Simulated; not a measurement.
Relaxations of different proposals for one formula. Ga2F4. Multiplicity 1 throughout.

A. two intended bridges, planar ring
B. two monomers face to face
C. three ligands on one centre, atom Ga1
D. two intended bridges, folded
E. direct bond, ends staggered

Pick the start whose final structure lies lowest (PBE-D3(BJ)/def2-TZVP, restricted).

B and E (B forms the Ga–Ga bond, E keeps its starting network; final structure of both: three-dimensional, 5 bonds (4 F with 1 neighbour, 2 Ga with 3 neighbours) [F][Ga]([F])[Ga]([F])[F]; D2d).

```json
[
 {"": "A", "first stationary point": "saddle of order 3 (D2h; mode on F)", "final structure": "three-dimensional, 5 bonds (4 F with 1 neighbour, 1 Ga with 2 neighbours, 1 Ga with 4 neighbours)", "point group": "C3v", "ΔE (kcal/mol)": "2.9"},
 {"": "B", "first stationary point": "minimum", "final structure": "three-dimensional, 5 bonds (4 F with 1 neighbour, 2 Ga with 3 neighbours) [F][Ga]([F])[Ga]([F])[F]", "point group": "D2d", "ΔE (kcal/mol)": "0.0"},
 {"": "C", "first stationary point": "minimum", "final structure": "network as at the start; three-dimensional, 5 bonds (4 F with 1 neighbour, 1 Ga with 2 neighbours, 1 Ga with 4 neighbours)", "point group": "C3v", "ΔE (kcal/mol)": "2.9"},
 {"": "D", "first stationary point": "first-order saddle (C2v; mode on F/Ga)", "final structure": "three-dimensional, 5 bonds (4 F with 1 neighbour, 1 Ga with 2 neighbours, 1 Ga with 4 neighbours)", "point group": "C3v", "ΔE (kcal/mol)": "2.9"},
 {"": "E", "first stationary point": "minimum", "final structure": "network as at the start; three-dimensional, 5 bonds (4 F with 1 neighbour, 2 Ga with 3 neighbours) [F][Ga]([F])[Ga]([F])[F]", "point group": "D2d", "ΔE (kcal/mol)": "0.0"}
]
```

A symmetric start tends to keep its symmetry and may stop on a saddle point; such points were followed down their imaginary modes. ΔE is the electronic energy of the final structure above the lowest one found. Bonds are judged by distance (1.2 times the sum of covalent radii, 1.32 for bridging hydrogen, 1.5 where pieces are held stiffly; atoms across a flat four-ring of two O, N, S or halogen bridges, and doubly bridged s-block atoms, are not joined). A few starts can't show that the lowest structure is among them.
